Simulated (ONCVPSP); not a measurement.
Transferability test, ONCV potential for astatine (At)

| Item | Value |
| --- | --- |
| Element | At |
| Generator | ONCVPSP 4.0.1 |
| Type | optimised norm-conserving Vanderbilt (ONCV) |
| Functional | LDA (Perdew-Zunger) |
| Relativity | non-relativistic |
| Frozen core | [Xe] 4f14 5d10 |
| Valence charge | 7 |
| Reference configuration | 6s2 6p5 |
| Partial waves | 6s: rc 1.70 bohr, ncon 4, nbas 7, qcut 3.7 1/bohr, 2 projectors, debl 3.9 Ha; 6p: rc 2.20 bohr, ncon 4, nbas 7, qcut 4.3 1/bohr, 2 projectors, debl 1 Ha |
| Local potential | polynomial inside 1.25 bohr (lpopt 5, dvloc0 6 Ha) |
| Core correction | Teter function, fcfact 3.75, rcfact 1.3 |

Energies are relative to the spin-unpolarised reference configuration 6s2 6p5; without spin polarisation the order of configurations can differ from experiment.

```tsv
valence configuration	charge	ΔE all-electron (eV)	error AE − PS (meV)
6s2 6p4	+1	10.728	-1.6
6s2 6p3	+2	29.539	-10.0
```

Problem. What are ΔE and the potential's error for 6s2 6p2?

Solution. ΔE = 57.112 eV all-electron; the error (AE − PS) is -32 meV.

Problem. What are ΔE and the potential's error for 6s1 6p6?

Solution. ΔE = 8.358 eV all-electron; the error (AE − PS) is -5.4 meV.

Levels in the configuration 6s2 6p2:

```json
{"level": "6s", "all-electron (eV)": "-41.892", "pseudo (eV)": "-41.939"}
{"level": "6p", "all-electron (eV)": "-32.144", "pseudo (eV)": "-32.175"}
```

Note: ghosts flagged at negative energy: s at -90.0 eV; GHOST(+) flagged for p at 32.9 eV, s at 300.0 eV. A true bound ghost makes a file unfit for plane-wave use.

The ONCVPSP run behind this needed 2.6 s of wall time on one thread (processor not recorded).
